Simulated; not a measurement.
Values are calculated unless marked as measured or tabulated.
All-electron atom: Tl LIX in [Ar] 3d5.

Code: a radial shooting solver on a logarithmic mesh with Libxc functionals. Model: scalar-relativistic Kohn-Sham, SOGGA, spin-unpolarised, spherical densities, finite nucleus; Fermi nuclear charge, rms radius 5.4759 fm.

Energy parts (eV):
part                       energy
total                  -463256.84
kinetic                 530885.62
electron-nucleus      -1050859.06
Hartree                  62857.13
exchange-correlation     -6140.53

Orbitals (lengths in bohr, moments of r in powers of bohr; <r^-3> diverges for s and p1/2; r(max) is where P^2 peaks):
| orbital | occ. | eigenvalue (eV) | r(max) | <r^-3> | <r^4> | <r^2> |
|---|---|---|---|---|---|---|
| 1s | 2 | -89513.68 | 0.01004 | - | 3.759e-07 | 0.0003691 |
| 2s | 2 | -19105.19 | 0.05803 | - | 0.00005315 | 0.005549 |
| 2p | 6 | -16995.40 | 0.04818 | 28420 | 0.00004336 | 0.004690 |
| 3s | 2 | -7130.285 | 0.1599 | - | 0.001618 | 0.03311 |
| 3p | 6 | -6514.928 | 0.1586 | 7324 | 0.001703 | 0.03339 |
| 3d | 5 | -5951.501 | 0.1274 | 915.3 | 0.001188 | 0.02663 |
| 4s | 0 | -3653.163 | 0.3274 | - | 0.01992 | 0.1203 |
| 4p | 0 | -3410.815 | 0.3350 | 2749 | 0.02216 | 0.1261 |
| 4d | 0 | -3183.804 | 0.3214 | 345.6 | 0.02057 | 0.1195 |
| 4f | 0 | -3009.507 | 0.2552 | 95.30 | 0.01310 | 0.09354 |

The highest occupied level is 3d at -5951.5 eV. Summed over all electrons, <r^2> = 0.4397 bohr^2, which gives a Langevin (diamagnetic) susceptibility term of -0.348 x 10^-6 cm^3/mol. The electron density at the nucleus is 2.704e+06 e/bohr^3 (large components only).

Cost: the calculation behind this needed 0.11 s of wall time on one thread (processor not recorded).
